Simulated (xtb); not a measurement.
Intended: Cl₄Se (SMILES Cl[Se](Cl)(Cl)Cl), singlet, geometry from GFN2-xTB, GFN2-xTB in xtb.

xtb was given this input:
```
$ xtb mol.xyz --gfn 2 --chrg 1 --uhf 0 --json

# file mol.xyz
5

Se    -0.00300693     0.00470149     0.44248318
Cl     1.06172155    -1.32656609    -0.82096840
Cl     1.81230429     1.45883554     0.39654014
Cl    -1.05027581     1.30867012    -0.86332068
Cl    -1.81773616    -1.45034255     0.40278258
```

The log (banner, timings and long lists left out):

```
   ID    Z sym.   atoms
    1   34 Se     1
    2   17 Cl     2-5

           -------------------------------------------------
          |                Calculation Setup                |
           -------------------------------------------------

           -------------------------------------------------
          |                 G F N 2 - x T B                 |
           -------------------------------------------------

          ...................................................
          :                      SETUP                      :
          :.................................................:
          :  # basis functions                  50          :
          :  # atomic orbitals                  45          :
          :  # shells                           15          :
          :  # electrons                        33          :
          :  max. iterations                   250          :
          :  Hamiltonian                  GFN2-xTB          :
          :  restarted?                      false          :
          :  GBSA solvation                  false          :
          :  PC potential                    false          :
          :  electronic temp.          300.0000000     K    :
          :  accuracy                    1.0000000          :
          :  -> integral cutoff          0.2500000E+02      :
          :  -> integral neglect         0.1000000E-07      :
          :  -> SCF convergence          0.1000000E-05 Eh   :
          :  -> wf. convergence          0.1000000E-03 e    :
          :  Broyden damping             0.4000000          :
          :  net charge                          1          :
          :  unpaired electrons                  0          :
          ...................................................

 iter      E             dE          RMSdq      gap      omega  full diag
   1    -20.8501461 -0.208501E+02  0.887E+00    4.30       0.0  T
   2    -20.9027721 -0.526260E-01  0.484E+00    3.53       1.0  T
   3    -20.9033179 -0.545827E-03  0.238E+00    3.49       1.0  T
   4    -20.9035515 -0.233537E-03  0.341E-01    3.44       1.0  T
   5    -20.9035983 -0.468703E-04  0.213E-01    3.47       1.0  T
   6    -20.9036093 -0.109209E-04  0.664E-02    3.47       1.0  T
   7    -20.9036086  0.689345E-06  0.638E-02    3.47       1.0  T
   8    -20.9036154 -0.682817E-05  0.263E-02    3.47       1.7  T
   9    -20.9036162 -0.815114E-06  0.220E-02    3.47       2.0  T
[...]
         :: total energy             -20.899742108674 Eh    ::
[...]
       ...                                ...                  ...
        45                          1.2925830              35.1730
      -------------------------------------------------------------
                  HL-Gap            0.1274195 Eh            3.4673 eV
             Fermi-level           -0.6015740 Eh          -16.3697 eV

     #   Z          covCN         q      C6AA      α(0)
     1  34 Se       3.494     0.376   223.579    26.054
     2  17 Cl       0.938     0.186    93.793    14.816
     3  17 Cl       0.906     0.127    95.460    14.947
     4  17 Cl       0.938     0.186    93.793    14.816
     5  17 Cl       0.906     0.127    95.460    14.947

 Mol. C6AA /au·bohr⁶  :       2893.259316
 Mol. C8AA /au·bohr⁸  :     142046.097646
 Mol. α(0) /au        :         85.581641

Wiberg/Mayer (AO) data.
largest (>0.10) Wiberg bond orders for each atom

 ---------------------------------------------------------------------------
     #   Z sym  total        # sym  WBO       # sym  WBO       # sym  WBO
 ---------------------------------------------------------------------------
     1  34 Se   4.458 --     2 Cl   1.343     4 Cl   1.343     5 Cl   0.886
                             3 Cl   0.886
     2  17 Cl   1.563 --     1 Se   1.343
     3  17 Cl   1.248 --     1 Se   0.886     5 Cl   0.238
     4  17 Cl   1.563 --     1 Se   1.343
     5  17 Cl   1.248 --     1 Se   0.886     3 Cl   0.238
 ---------------------------------------------------------------------------

Topologies differ in total number of bonds
Writing topology from bond orders to xtbtopo.mol

molecular dipole:
                 x           y           z       tot (Debye)
 q only:        0.001      -0.001      -0.086
   full:        0.002      -0.003      -0.258       0.655
molecular quadrupole (traceless):
                xx          xy          yy          xz          yz          zz
 q only:        1.675       0.811       1.313       0.023      -0.040      -2.987
  q+dip:        3.090       2.074       2.164       0.035      -0.065      -5.254
   full:        2.986       2.091       2.052       0.032      -0.061      -5.037

           -------------------------------------------------
          | TOTAL ENERGY              -20.899742108674 Eh   |
          | GRADIENT NORM               0.022363783576 Eh/α |
          | HOMO-LUMO GAP               3.467261555773 eV   |
           -------------------------------------------------

normal termination of xtb
```

Why isn't this the intended calculation, and what should change?

The charge was typed as 1. The run ends without an error, but with the wrong result: -20.89974 Eh against -21.43009 Eh for the correct input (332.8 kcal/mol). Signs: gap 3.47 eV in place of 2.61 eV; gradient norm 0.022 Eh/bohr in place of 0.000 Eh/bohr. Mend: --chrg 0.
```diff
-$ xtb mol.xyz --gfn 2 --chrg 1 --uhf 0 --json
+$ xtb mol.xyz --gfn 2 --chrg 0 --uhf 0 --json
```
